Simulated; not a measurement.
## Molecular dynamics of GaH5SSi

input.yaml

```yaml
crystal:
  periodic: [false, false, false]
  atoms:
    - { symbol: Ga, position_ang: [-1.332167, -0.458299, -0.837479] }
    - { symbol: Si, position_ang: [0.725789, 0.473425, 0.689873] }
    - { symbol: S, position_ang: [-0.271222, -1.86001, -2.019215] }
    - { symbol: H, position_ang: [0.429629, -0.740706, -0.667925] }
    - { symbol: H, position_ang: [-2.54539, 0.365583, -0.291807] }
    - { symbol: H, position_ang: [2.180901, 0.086907, 0.646944] }
    - { symbol: H, position_ang: [0.616401, 1.950727, 0.408437] }
    - { symbol: H, position_ang: [0.195956, 0.182374, 2.070973] }
basis:
  gaussian: { orbitals: def2-SVP }
hamiltonian:
  xc: pbe
md:
  timestep: 0.5
  n_steps: 200
  ensemble: nve
  temperature: 100.0
  initial_velocities: maxwell_boltzmann
  seed: 7866
```

Launched with:

```bash
$ dft run input.yaml --threads 2 --pin off --max-ram 3072MiB --backend cpu --events-out ev --progress --plain --runs-dir out
```

It starts at the highest image of a converged band, a first-order saddle point between two minima.

Output, in part (one step line in 3, the closing report, with atoms numbered from 0):

```
md step     0: t =     0.00 fs  T =   100.0 K  F+E_penalty+E_count = -71141.62066528 eV  E_kin = 0.077556 eV  conserved = -71141.54310928 eV  (26 SCF iters)
md step     3: t =     1.50 fs  T =    87.8 K  F+E_penalty+E_count = -71141.61113584 eV  E_kin = 0.068117 eV  conserved = -71141.54301844 eV  (31 SCF iters)
md step     6: t =     3.00 fs  T =    65.6 K  F+E_penalty+E_count = -71141.59377695 eV  E_kin = 0.050896 eV  conserved = -71141.54288047 eV  (31 SCF iters)
md step     9: t =     4.50 fs  T =    56.4 K  F+E_penalty+E_count = -71141.58661659 eV  E_kin = 0.043780 eV  conserved = -71141.54283658 eV  (23 SCF iters)
md step    12: t =     6.00 fs  T =    68.0 K  F+E_penalty+E_count = -71141.59565924 eV  E_kin = 0.052745 eV  conserved = -71141.54291394 eV  (31 SCF iters)
md step    15: t =     7.50 fs  T =    87.6 K  F+E_penalty+E_count = -71141.61096451 eV  E_kin = 0.067948 eV  conserved = -71141.54301634 eV  (30 SCF iters)
md step    18: t =     9.00 fs  T =    99.3 K  F+E_penalty+E_count = -71141.61999150 eV  E_kin = 0.077002 eV  conserved = -71141.54298976 eV  (29 SCF iters)
md step    21: t =    10.50 fs  T =   109.1 K  F+E_penalty+E_count = -71141.62745204 eV  E_kin = 0.084644 eV  conserved = -71141.54280807 eV  (28 SCF iters)
md step    24: t =    12.00 fs  T =   147.6 K  F+E_penalty+E_count = -71141.65719443 eV  E_kin = 0.114489 eV  conserved = -71141.54270571 eV  (28 SCF iters)
md step    27: t =    13.50 fs  T =   231.3 K  F+E_penalty+E_count = -71141.72227643 eV  E_kin = 0.179354 eV  conserved = -71141.54292200 eV  (29 SCF iters)
md step    30: t =    15.00 fs  T =   326.2 K  F+E_penalty+E_count = -71141.79634616 eV  E_kin = 0.252955 eV  conserved = -71141.54339125 eV  (28 SCF iters)
md step    33: t =    16.50 fs  T =   362.8 K  F+E_penalty+E_count = -71141.82508401 eV  E_kin = 0.281360 eV  conserved = -71141.54372439 eV  (28 SCF iters)
md step    36: t =    18.00 fs  T =   310.9 K  F+E_penalty+E_count = -71141.78431838 eV  E_kin = 0.241141 eV  conserved = -71141.54317700 eV  (28 SCF iters)
md step    39: t =    19.50 fs  T =   277.5 K  F+E_penalty+E_count = -71141.75760649 eV  E_kin = 0.215252 eV  conserved = -71141.54235401 eV  (28 SCF iters)
md step    42: t =    21.00 fs  T =   382.3 K  F+E_penalty+E_count = -71141.83958185 eV  E_kin = 0.296502 eV  conserved = -71141.54307937 eV  (30 SCF iters)
md step    45: t =    22.50 fs  T =   519.4 K  F+E_penalty+E_count = -71141.94673608 eV  E_kin = 0.402846 eV  conserved = -71141.54389038 eV  (29 SCF iters)
md step    48: t =    24.00 fs  T =   552.6 K  F+E_penalty+E_count = -71141.97215191 eV  E_kin = 0.428579 eV  conserved = -71141.54357261 eV  (28 SCF iters)
md step    51: t =    25.50 fs  T =   515.3 K  F+E_penalty+E_count = -71141.94260643 eV  E_kin = 0.399658 eV  conserved = -71141.54294828 eV  (28 SCF iters)
md step    54: t =    27.00 fs  T =   507.8 K  F+E_penalty+E_count = -71141.93653738 eV  E_kin = 0.393863 eV  conserved = -71141.54267401 eV  (29 SCF iters)
md step    57: t =    28.50 fs  T =   578.9 K  F+E_penalty+E_count = -71141.99180974 eV  E_kin = 0.448976 eV  conserved = -71141.54283421 eV  (29 SCF iters)
md step    60: t =    30.00 fs  T =   701.8 K  F+E_penalty+E_count = -71142.08751299 eV  E_kin = 0.544308 eV  conserved = -71141.54320485 eV  (28 SCF iters)
md step    63: t =    31.50 fs  T =   809.8 K  F+E_penalty+E_count = -71142.17161361 eV  E_kin = 0.628034 eV  conserved = -71141.54358000 eV  (28 SCF iters)
md step    66: t =    33.00 fs  T =   840.7 K  F+E_penalty+E_count = -71142.19563156 eV  E_kin = 0.652031 eV  conserved = -71141.54360034 eV  (28 SCF iters)
md step    69: t =    34.50 fs  T =   803.8 K  F+E_penalty+E_count = -71142.16627152 eV  E_kin = 0.623385 eV  conserved = -71141.54288623 eV  (28 SCF iters)
md step    72: t =    36.00 fs  T =   814.0 K  F+E_penalty+E_count = -71142.17385014 eV  E_kin = 0.631318 eV  conserved = -71141.54253192 eV  (28 SCF iters)
md step    75: t =    37.50 fs  T =   920.7 K  F+E_penalty+E_count = -71142.25736378 eV  E_kin = 0.714041 eV  conserved = -71141.54332291 eV  (29 SCF iters)
md step    78: t =    39.00 fs  T =  1006.9 K  F+E_penalty+E_count = -71142.32459698 eV  E_kin = 0.780895 eV  conserved = -71141.54370239 eV  (26 SCF iters)
md step    81: t =    40.50 fs  T =  1004.0 K  F+E_penalty+E_count = -71142.32188913 eV  E_kin = 0.778643 eV  conserved = -71141.54324638 eV  (29 SCF iters)
md step    84: t =    42.00 fs  T =   976.6 K  F+E_penalty+E_count = -71142.30018636 eV  E_kin = 0.757413 eV  conserved = -71141.54277324 eV  (29 SCF iters)
md step    87: t =    43.50 fs  T =  1002.8 K  F+E_penalty+E_count = -71142.32045517 eV  E_kin = 0.777697 eV  conserved = -71141.54275851 eV  (28 SCF iters)
md step    90: t =    45.00 fs  T =  1087.5 K  F+E_penalty+E_count = -71142.38650458 eV  E_kin = 0.843407 eV  conserved = -71141.54309779 eV  (27 SCF iters)
md step    93: t =    46.50 fs  T =  1173.1 K  F+E_penalty+E_count = -71142.45333016 eV  E_kin = 0.909811 eV  conserved = -71141.54351899 eV  (29 SCF iters)
md step    96: t =    48.00 fs  T =  1191.1 K  F+E_penalty+E_count = -71142.46740610 eV  E_kin = 0.923785 eV  conserved = -71141.54362153 eV  (29 SCF iters)
md step    99: t =    49.50 fs  T =  1138.0 K  F+E_penalty+E_count = -71142.42558824 eV  E_kin = 0.882618 eV  conserved = -71141.54297027 eV  (29 SCF iters)
md step   102: t =    51.00 fs  T =  1124.2 K  F+E_penalty+E_count = -71142.41437215 eV  E_kin = 0.871881 eV  conserved = -71141.54249147 eV  (29 SCF iters)
md step   105: t =    52.50 fs  T =  1218.4 K  F+E_penalty+E_count = -71142.48816175 eV  E_kin = 0.944936 eV  conserved = -71141.54322533 eV  (29 SCF iters)
md step   108: t =    54.00 fs  T =  1310.6 K  F+E_penalty+E_count = -71142.56016465 eV  E_kin = 1.016414 eV  conserved = -71141.54375114 eV  (28 SCF iters)
md step   111: t =    55.50 fs  T =  1308.3 K  F+E_penalty+E_count = -71142.55802707 eV  E_kin = 1.014646 eV  conserved = -71141.54338078 eV  (27 SCF iters)
md step   114: t =    57.00 fs  T =  1259.7 K  F+E_penalty+E_count = -71142.51983658 eV  E_kin = 0.976981 eV  conserved = -71141.54285595 eV  (28 SCF iters)
md step   117: t =    58.50 fs  T =  1250.3 K  F+E_penalty+E_count = -71142.51237447 eV  E_kin = 0.969649 eV  conserved = -71141.54272549 eV  (27 SCF iters)
md step   120: t =    60.00 fs  T =  1304.5 K  F+E_penalty+E_count = -71142.55467772 eV  E_kin = 1.011699 eV  conserved = -71141.54297894 eV  (27 SCF iters)
md step   123: t =    61.50 fs  T =  1379.7 K  F+E_penalty+E_count = -71142.61343548 eV  E_kin = 1.070060 eV  conserved = -71141.54337591 eV  (27 SCF iters)
md step   126: t =    63.00 fs  T =  1408.2 K  F+E_penalty+E_count = -71142.63572240 eV  E_kin = 1.092114 eV  conserved = -71141.54360886 eV  (27 SCF iters)
md step   129: t =    64.50 fs  T =  1358.1 K  F+E_penalty+E_count = -71142.59650205 eV  E_kin = 1.053293 eV  conserved = -71141.54320954 eV  (28 SCF iters)
md step   132: t =    66.00 fs  T =  1299.6 K  F+E_penalty+E_count = -71142.55048418 eV  E_kin = 1.007908 eV  conserved = -71141.54257617 eV  (28 SCF iters)
md step   135: t =    67.50 fs  T =  1323.9 K  F+E_penalty+E_count = -71142.56978111 eV  E_kin = 1.026803 eV  conserved = -71141.54297856 eV  (26 SCF iters)
md step   138: t =    69.00 fs  T =  1372.6 K  F+E_penalty+E_count = -71142.60817975 eV  E_kin = 1.064551 eV  conserved = -71141.54362850 eV  (27 SCF iters)
md step   141: t =    70.50 fs  T =  1344.7 K  F+E_penalty+E_count = -71142.58636214 eV  E_kin = 1.042929 eV  conserved = -71141.54343278 eV  (27 SCF iters)
md step   144: t =    72.00 fs  T =  1264.1 K  F+E_penalty+E_count = -71142.52324720 eV  E_kin = 0.980366 eV  conserved = -71141.54288093 eV  (29 SCF iters)
md step   147: t =    73.50 fs  T =  1219.6 K  F+E_penalty+E_count = -71142.48851927 eV  E_kin = 0.945873 eV  conserved = -71141.54264585 eV  (29 SCF iters)
md step   150: t =    75.00 fs  T =  1252.9 K  F+E_penalty+E_count = -71142.51455839 eV  E_kin = 0.971700 eV  conserved = -71141.54285825 eV  (28 SCF iters)
md step   153: t =    76.50 fs  T =  1329.0 K  F+E_penalty+E_count = -71142.57403301 eV  E_kin = 1.030742 eV  conserved = -71141.54329052 eV  (28 SCF iters)
md step   156: t =    78.00 fs  T =  1373.9 K  F+E_penalty+E_count = -71142.60918437 eV  E_kin = 1.065541 eV  conserved = -71141.54364311 eV  (28 SCF iters)
md step   159: t =    79.50 fs  T =  1335.3 K  F+E_penalty+E_count = -71142.57904738 eV  E_kin = 1.035629 eV  conserved = -71141.54341865 eV  (28 SCF iters)
md step   162: t =    81.00 fs  T =  1262.8 K  F+E_penalty+E_count = -71142.52203230 eV  E_kin = 0.979407 eV  conserved = -71141.54262507 eV  (28 SCF iters)
md step   165: t =    82.50 fs  T =  1278.8 K  F+E_penalty+E_count = -71142.53449222 eV  E_kin = 0.991778 eV  conserved = -71141.54271407 eV  (28 SCF iters)
md step   168: t =    84.00 fs  T =  1368.6 K  F+E_penalty+E_count = -71142.60502092 eV  E_kin = 1.061451 eV  conserved = -71141.54356977 eV  (28 SCF iters)
md step   171: t =    85.50 fs  T =  1399.5 K  F+E_penalty+E_count = -71142.62906644 eV  E_kin = 1.085410 eV  conserved = -71141.54365684 eV  (28 SCF iters)
md step   174: t =    87.00 fs  T =  1344.7 K  F+E_penalty+E_count = -71142.58602609 eV  E_kin = 1.042919 eV  conserved = -71141.54310706 eV  (28 SCF iters)
md step   177: t =    88.50 fs  T =  1287.8 K  F+E_penalty+E_count = -71142.54143359 eV  E_kin = 0.998745 eV  conserved = -71141.54268873 eV  (27 SCF iters)
md step   180: t =    90.00 fs  T =  1299.4 K  F+E_penalty+E_count = -71142.55050603 eV  E_kin = 1.007771 eV  conserved = -71141.54273547 eV  (28 SCF iters)
md step   183: t =    91.50 fs  T =  1373.4 K  F+E_penalty+E_count = -71142.60830432 eV  E_kin = 1.065176 eV  conserved = -71141.54312846 eV  (28 SCF iters)
md step   186: t =    93.00 fs  T =  1443.0 K  F+E_penalty+E_count = -71142.66271510 eV  E_kin = 1.119163 eV  conserved = -71141.54355249 eV  (27 SCF iters)
md step   189: t =    94.50 fs  T =  1440.9 K  F+E_penalty+E_count = -71142.66100922 eV  E_kin = 1.117486 eV  conserved = -71141.54352338 eV  (27 SCF iters)
md step   192: t =    96.00 fs  T =  1382.5 K  F+E_penalty+E_count = -71142.61503842 eV  E_kin = 1.072223 eV  conserved = -71141.54281516 eV  (26 SCF iters)
md step   195: t =    97.50 fs  T =  1378.9 K  F+E_penalty+E_count = -71142.61205827 eV  E_kin = 1.069418 eV  conserved = -71141.54264058 eV  (27 SCF iters)
md step   198: t =    99.00 fs  T =  1452.5 K  F+E_penalty+E_count = -71142.66996721 eV  E_kin = 1.126502 eV  conserved = -71141.54346570 eV  (27 SCF iters)
md step   200: t =   100.00 fs  T =  1482.4 K  F+E_penalty+E_count = -71142.69348658 eV  E_kin = 1.149702 eV  conserved = -71141.54378498 eV  (26 SCF iters)
Total energy: -71142.69352757 eV, -2614.4457648885 hartree
Atom 0 at    -1.514465    -0.661184    -1.113874 Å, force     0.113504     0.223391     0.154392 eV/Å
Atom 1 at     1.526978     1.056743     1.610321 Å, force    -0.508932     0.142070    -0.574564 eV/Å
Atom 2 at    -0.670968    -2.018158    -2.349808 Å, force    -0.005946    -0.153237    -0.119162 eV/Å
Atom 3 at     2.416961    -0.020754     2.112386 Å, force     0.164740    -0.143098     0.168178 eV/Å
Atom 4 at    -2.048198     0.435148    -0.155970 Å, force    -0.102730    -0.062759    -0.030731 eV/Å
Atom 5 at     2.237772     2.378776     1.502842 Å, force     0.024114    -0.094893     0.000761 eV/Å
Atom 6 at     0.978713     0.642798     0.248423 Å, force     0.260592     0.094594     0.159320 eV/Å
Atom 7 at     0.293032     1.219917     2.446174 Å, force     0.054658    -0.006068     0.241807 eV/Å
Dipole moment:    -0.177890     0.448686     0.456561 e Å
```

The run went to its last step. The conserved energy stayed within 0.098 meV per atom of its start (net change -0.084 meV per atom), so the integration is sound. The system heated up, since it started high on the potential surface and ran downhill. A run of 0.1 ps of so small a system gives no equilibrium averages. The orbitals stay closed-shell, which can raise the energy where a bond breaks towards radicals; this wasn't checked here.

The step under study would form Si2–H4 and break Ga1–Si2, S3–H4. These pairs go: Si2–H4 1.85 → 1.48 Å, Ga1–Si2 2.73 → 4.43 Å, S3–H4 1.89 → 5.78 Å. In the last frame they stand as after the step (other bonds may differ from the relaxed reactants and products). Also parted: Ga1–H4 1.79 → 5.13 Å. It ends as GaHS + H4Si. Pairs count as bonded within 1.25 times the sum of covalent radii (0.12 Å more for H–H).

Last frame:

```xyz
8
Properties=species:S:1:pos:R:3
Ga -1.514 -0.661 -1.114
Si 1.527 1.057 1.610
S -0.671 -2.018 -2.350
H 2.417 -0.021 2.112
H -2.048 0.435 -0.156
H 2.238 2.379 1.503
H 0.979 0.643 0.248
H 0.293 1.220 2.446
```

Run time: 4.8 min on 2 threads of Arm Neoverse V1, on a shared host, peak memory 0.14 GiB.
